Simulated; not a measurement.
C₃H₆SSi (`CC1[SiH2]C1=S`). Charge 0, multiplicity 1.

```xyz
11

C    -0.6120   -0.3970    1.3510
C     0.3597   -0.0069    0.2743
Si    0.3493    1.0686   -1.3002
C     0.4576   -0.7432   -0.9958
S     0.0238   -2.2095   -1.4856
H    -1.5998   -0.5808    0.9238
H    -0.6984    0.3854    2.1071
H    -0.2934   -1.3199    1.8430
H     1.3597    0.2629    0.6423
H    -0.8767    1.5887   -1.9443
H     1.5303    1.9517   -1.4157
```

Task: What are the harmonic wavenumbers in cm⁻¹ at PBE0-D4/def2-TZVP (finite differences of forces, unscaled)? (Best estimate.)

Result: the program gave: 134, 162, 211, 232, 398, 525, 571, 580, 616, 637, 804, 865, 921, 983, 1070, 1144, 1262, 1383, 1400, 1473, 1485, 2244, 2273, 3036, 3051, 3120, 3138.

Task: Is this a minimum?

Result: Yes, all 27 modes are real.

Task: Give the ideal-gas thermochemistry at 298.15 K and 1 bar (rigid rotor, harmonic oscillator; point group C1, symmetry number 1).

Result: Zero-point energy 201.7 kJ/mol; H(298) − E = 221.6 kJ/mol; entropy 337.3 J/(mol·K), of which translation 166.6, rotation 114.3, vibration 56.4; G(298) − E = 121.1 kJ/mol.

Task: And at 400, 500, 600, 800 and 1000 K?

Result: 
```json
{"T (K)": "400", "H − E (kJ/mol)": "233.6", "S (J/mol/K)": "371.7", "G − E (kJ/mol)": "84.9"}
{"T (K)": "500", "H − E (kJ/mol)": "247.5", "S (J/mol/K)": "402.6", "G − E (kJ/mol)": "46.2"}
{"T (K)": "600", "H − E (kJ/mol)": "263.0", "S (J/mol/K)": "430.8", "G − E (kJ/mol)": "4.5"}
{"T (K)": "800", "H − E (kJ/mol)": "297.9", "S (J/mol/K)": "480.8", "G − E (kJ/mol)": "-86.8"}
{"T (K)": "1000", "H − E (kJ/mol)": "336.6", "S (J/mol/K)": "524.0", "G − E (kJ/mol)": "-187.4"}
```

Wall times of runs on this molecule (11 atoms): PBE0-D4/def2-TZVP relaxation, 40 s; PBE0-D4/def2-TZVP vibrational analysis, 2.5 min. They ran on 4 threads of Arm Neoverse V1 (where recorded). Some hosts were shared, so the times are rough. The program was a development build.
